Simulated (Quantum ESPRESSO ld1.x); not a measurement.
Species: Fm VIII. Configuration: [Rn] 5f7. Method: non-relativistic Kohn-Sham, LDA (Slater exchange, Perdew-Zunger correlation), spin-unpolarised, spherical densities, point nucleus; relativity is left out, which matters for an element this heavy; computed with ld1.x of Quantum ESPRESSO 7.5.

Unscreened Slater integrals over Kohn-Sham orbitals (hartree).

integral,value
"F0(6p,6p)",0.61524
"F2(6p,6p)",0.34102
"F0(6p,5f)",0.71921
"F2(6p,5f)",0.28916
"G2(6p,5f)",0.13093
"G4(6p,5f)",0.10714
"F0(6p,6s)",0.63659
"G1(6p,6s)",0.44450
"F0(6p,5d)",0.74576
"F2(6p,5d)",0.24971
"G1(6p,5d)",0.063474
"G3(6p,5d)",0.064759
"F0(6p,5p)",0.75406
"F2(6p,5p)",0.23329
"G0(6p,5p)",0.040542
"G2(6p,5p)",0.056105
"F0(5f,5f)",1.0079
"F2(5f,5f)",0.51659
"F4(5f,5f)",0.34414
"F6(5f,5f)",0.25543
"F0(5f,6s)",0.76036
"G3(5f,6s)",0.14441
"F0(5f,5d)",1.1007
"F2(5f,5d)",0.55899
"F4(5f,5d)",0.37273
"G1(5f,5d)",0.69130
"G3(5f,5d)",0.43430
"G5(5f,5d)",0.31268
"F0(5f,5p)",1.1323
"F2(5f,5p)",0.56481
"G2(5f,5p)",0.51635
"G4(5f,5p)",0.35557
"F0(6s,6s)",0.66130
"F0(6s,5d)",0.79193
"G2(6s,5d)",0.083071
"F0(6s,5p)",0.80164
"G1(6s,5p)",0.061883
"F0(5d,5d)",1.2264
"F2(5d,5d)",0.65065
"F4(5d,5d)",0.44572
"F0(5d,5p)",1.2713
"F2(5d,5p)",0.67638
"G1(5d,5p)",0.86045
"G3(5d,5p)",0.54624
"F0(5p,5p)",1.3225
"F2(5p,5p)",0.71365

Derived for the open shells (J is the average intra-shell exchange parameter used in DFT+U). 5f: F4/F2 = 0.666, F6/F2 = 0.494, J = (286 F2 + 195 F4 + 250 F6)/6435 = 0.04331 hartree.

The run behind this took 0.62 s of wall time on one thread (processor not recorded).
